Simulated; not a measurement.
Species: Pu35+. Configuration: [Kr] 4d10 4f13.

Calculated with a radial shooting solver on a logarithmic mesh with Libxc functionals: scalar-relativistic Kohn-Sham, LDA (Slater exchange, VWN5 correlation), spin-polarised, spherical densities, finite nucleus; open shells are filled with parallel spins first (spin-orbit coupling, left out, can overturn this in heavy ions); Fermi nuclear charge, rms radius 5.8948 fm.

Energy parts (hartree):
| part | energy |
|---|---|
| total | -28926.4752 |
| kinetic | 34360.3380 |
| electron-nucleus | -70977.2897 |
| Hartree | 8121.6287 |
| exchange-correlation | -431.1522 |

Orbitals (lengths in bohr, moments of r in powers of bohr; <r^-3> diverges for s and p1/2; r(max) is where P^2 peaks):
orbital  occ.  eigenvalue (hartree)      <r>       <r^4>    r(max)  <r^-3>
1s down     1             -4529.252  0.01323   1.750e-07  0.007824       -
1s up       1             -4529.252  0.01323   1.750e-07  0.007824       -
2s up       1             -887.9655  0.05550  0.00002367   0.04675       -
2s down     1             -887.9624  0.05550  0.00002367   0.04675       -
2p up       3             -740.3641  0.05198  0.00002195   0.04015   52080
2p down     3             -740.3613  0.05198  0.00002195   0.04015   52080
3s up       1             -256.0090   0.1430   0.0008281    0.1324       -
3s down     1             -255.9608   0.1430   0.0008277    0.1323       -
3p up       3             -215.1724   0.1476   0.0009980    0.1355   12800
3p down     3             -215.1215   0.1475   0.0009976    0.1355   12800
3d up       5             -180.8827   0.1342   0.0007681    0.1107    1398
3d down     5             -180.8421   0.1342   0.0007675    0.1107    1398
4s up       1             -94.66318   0.3054     0.01566    0.2925       -
4s down     1             -94.59426   0.3054     0.01567    0.2925       -
4p up       3             -81.05883   0.3276     0.02124    0.3125    3549
4p down     3             -80.99455   0.3276     0.02126    0.3125    3547
4d up       5             -67.86510   0.3354     0.02491    0.3134   361.9
4d down     5             -67.80209   0.3355     0.02495    0.3135   361.5
4f up       7             -54.25069   0.3214     0.02345    0.2671   84.59
4f down     6             -54.17970   0.3215     0.02352    0.2672   84.53

The highest occupied level is 4f down at -1474.3 eV. The electron density at the nucleus is 7.973e+06 e/bohr^3 (large components only). Spin moment in Bohr magnetons: 1. The density falls to 0.001 e/bohr^3 at r = 1.06 bohr. The spin density at the nucleus is -20.13 e/bohr^3 (1s 0.00, 2s -5.60, 3s -32.83, 4s 18.29). For comparison, the ionisation energy in NIST's Atomic Spectra Database is 1420 eV (theoretical). In exact Kohn-Sham theory the highest level is minus the ionisation energy; the functional's error, spin-orbit coupling or QED terms that a run lacks, the filling of open shells and the uncertainty of a tabulated value can all part the two. Summed over all electrons, <r^2> = 4.212 bohr^2, which gives a Langevin (diamagnetic) susceptibility term of -3.34 x 10^-6 cm^3/mol.

Timing: the calculation behind this took 0.21 s of wall time on one thread (processor not recorded).
